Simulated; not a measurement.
Si(OMe)2H2 (C2H8O2Si): single points at one geometry.

```yaml
crystal:
  periodic: [false, false, false]
  atoms:
    - {symbol: Si, position_ang: [-0.968564, 0.001457, -0.689454]}
    - {symbol: O, position_ang: [-0.910473, -0.701783, 0.810379]}
    - {symbol: C, position_ang: [-0.765685, 0.003575, 2.012615]}
    - {symbol: H, position_ang: [-1.470820, 0.853012, 2.085092]}
    - {symbol: H, position_ang: [0.257797, 0.401700, 2.134131]}
    - {symbol: H, position_ang: [-0.969305, -0.678397, 2.852713]}
    - {symbol: O, position_ang: [0.469067, 0.702297, -1.124574]}
    - {symbol: C, position_ang: [1.651201, -0.004876, -1.382224]}
    - {symbol: H, position_ang: [1.486865, -0.855309, -2.070494]}
    - {symbol: H, position_ang: [2.102213, -0.401762, -0.455001]}
    - {symbol: H, position_ang: [2.378338, 0.675517, -1.851887]}
    - {symbol: H, position_ang: [-1.953372, 1.117173, -0.704985]}
    - {symbol: H, position_ang: [-1.307262, -1.112605, -1.616292]}
basis:
  gaussian: {orbitals: def2-TZVP, initial_orbitals: start.molden}
hamiltonian: {xc: pbe0, dispersion: d4}
scf: {omitted_lower_state_checks: [starts]}
output: {orbitals: {seedname: orbitals}}
```

The file start.molden holds the orbitals of an earlier run on this structure, at another level or in another basis.

```sh
$ dft run in.yaml --threads 4 --pin off --events-out ev --progress --plain --max-ram 4787MiB
```

Shortened log:

```
Functional definition: PBE0
1282 factors; their error is unknown
mean field evaluation 1: about -14166.2504 eV, gradient 1.6e2 eV
mean field evaluation 2: about -14170.1846 eV, gradient 4.3e0 eV
mean field evaluation 4: about -14170.2659 eV, gradient 4.0e-1 eV
mean field evaluation 8: about -14170.2661 eV, gradient 1.0e-5 eV
mean field -14170.26614374 eV, -520.7476758312 hartree, gradient 1.0e-5 eV, S^2 0.000000; 0 other end points of the search recorded, 0 dependent functions left out
reference -14170.26617964 eV, -520.7476771503 hartree; 25, 25 occupied and 184, 184 virtual orbitals, 1282 factors
Total energy: -14170.46662709 eV, -520.7550434584 hartree
Checks for a lower state left out: starts
```

Hardware: 4 threads of Intel Xeon on a shared host. Wall time 14 s.

The first input with `hamiltonian: {xc: {name: revPBE}, dispersion: d4}` (abridged; 7.1 s):

```
Functional definition: revPBE
mean field -14176.87966079 eV, -520.9907180999 hartree, gradient 2.5e-5 eV, S^2 0.000000
Total energy: -14177.63901657 eV, -521.0186239101 hartree
Checks for a lower state left out: starts
```

The first input with `gaussian: {orbitals: def2-SVP, initial_orbitals: start.molden}` (abridged; 3.6 s):

```
Functional definition: PBE0
mean field -14159.94331331 eV, -520.3683188098 hartree, gradient 9.8e-6 eV, S^2 0.000000
Total energy: -14160.14379048 eV, -520.3756862101 hartree
Checks for a lower state left out: starts
```

As the first input, with `hamiltonian: {xc: r2scan, dispersion: d4}` (abridged; 9.6 s):

```
Functional definition: r2SCAN
mean field -14176.61470277 eV, -520.9809810722 hartree, gradient 9.4e-6 eV, S^2 0.000000
Total energy: -14176.67642467 eV, -520.9832493102 hartree
Checks for a lower state left out: starts
```

First input, but with `hamiltonian: {xc: {name: wB97M-V}}` (abridged; 19 s):

```
Functional definition: wB97M-V
mean field -14177.55292624 eV, -521.0154601488 hartree, gradient 9.4e-6 eV, S^2 0.000000
Total energy: -14177.55298221 eV, -521.0154622055 hartree
Checks for a lower state left out: starts
```

As the first input, with `correlation: {method: ccsd_t}` and without the key `hamiltonian` (abridged; 2.1 min):

```
Functional definition: HF
mean field -14129.00444304 eV, -519.2313362985 hartree, gradient 5.4e-6 eV, S^2 0.000000
9 core orbitals not correlated: weight in the atoms' cores, before any rotation towards them, 1.000 or more for the frozen orbitals, at most 0.000 for the correlated occupied ones
second order -25.13209080 eV of doubles, -0.00000000 eV of singles
cycle   1  -25.64763605 eV  change   -5.2e-1 eV  update   1.1e-1
cycle   2  -26.29989658 eV  change   -6.5e-1 eV  update   3.0e-2
cycle   3  -26.43658910 eV  change   -1.4e-1 eV  update   1.5e-2
cycle   4  -26.42471596 eV  change    1.2e-2 eV  update   3.4e-3
cycle   5  -26.42497921 eV  change   -2.6e-4 eV  update   1.6e-3
cycle   6  -26.42555300 eV  change   -5.7e-4 eV  update   4.7e-4
cycle   7  -26.42528017 eV  change    2.7e-4 eV  update   2.0e-4
cycle   8  -26.42524216 eV  change    3.8e-5 eV  update   5.1e-5
cycle   9  -26.42525808 eV  change   -1.6e-5 eV  update   1.8e-5
perturbative correction -0.93158236 eV, -0.0342350202 hartree
Total energy: -14156.36128348 eV, -520.2366816416 hartree
Checks for a lower state left out: starts
```

The first input with `gaussian: {orbitals: def2-SVP, initial_orbitals: start.molden}`, `hamiltonian: {xc: pbe, dispersion: d4}` (abridged; 3.2 s):

```
Functional definition: PBE
mean field -14158.59977967 eV, -520.3189448591 hartree, gradient 1.8e-5 eV, S^2 0.000000
Total energy: -14158.83682669 eV, -520.3276561766 hartree
Checks for a lower state left out: starts
```

Geometry: PBE0-D4/def2-SVP.

Correlated methods freeze 9 core orbitals.
